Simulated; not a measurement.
Ideal-gas functions of CH₄OSn (`[CH2]1[O][SnH2]1`) at 800 K and 1 bar, from a frequency run at PBE0-D4/def2-TZVP.

Molar mass 150.75 g/mol, point group Cs (symmetry number 1), electronic degeneracy 1, moments of inertia 21.922, 116.32, 127.015 u Å². Harmonic wavenumbers (cm⁻¹, unscaled): 106, 283, 442, 459, 538, 677, 704, 1053, 1185, 1308, 1536, 1887, 1909, 3002, 3081.

Use S(trans) = R[1.5 ln M + 2.5 ln T − 1.1517]; rotational temperatures θ = 24.2544 K / I; S(rot) = R[ln(√π/σ · √(T³/θAθBθC)) + 1.5]; for each mode x = 1.438777 ν̃/T, S = R[x/(eˣ − 1) − ln(1 − e⁻ˣ)] and H = RT x/(eˣ − 1); 1 cm⁻¹ = 0.0119627 kJ/mol; R = 8.31446 J/(mol·K).

Problem. By hand: the entropy, in J/(mol·K).

Solution. Translation 191.9. Rotation: θ = 1.1064, 0.2085, 0.191 K, giving 113.6. Vibration, mode by mode: 22.11, 14.02, 10.44, 10.14, 8.91, 7.17, 6.89, 4.15, 3.44, 2.89, 2.09, 1.26, 1.23, 0.24, 0.21, in all 95.2. Electronic 0.0. Sum 400.7 J/(mol·K).

Problem. By hand: H − E and G − E in kJ/mol, counted from the electronic energy.

Solution. Zero-point energy ½ × 18170 × 0.0119627 = 108.7; thermal vibration 39.3; translation, rotation and pV give 4 RT = 26.6. H − E = 174.6 kJ/mol, and G − E = 174.6 − 800 × 400.7/1000 = -146.0 kJ/mol.

Vibration gives 24 % of the entropy, 22.1 J/(mol·K) of it from the mode under 150 cm⁻¹: soft modes count most, and the harmonic formula is weakest for them.

Wall times of runs on this molecule (7 atoms): PBE0-D4/def2-TZVP relaxation, 36 s; PBE0-D4/def2-TZVP vibrational analysis, 76 s. They ran on 2 threads of Arm Neoverse V1. The hosts were shared with other jobs. The program was a development build.
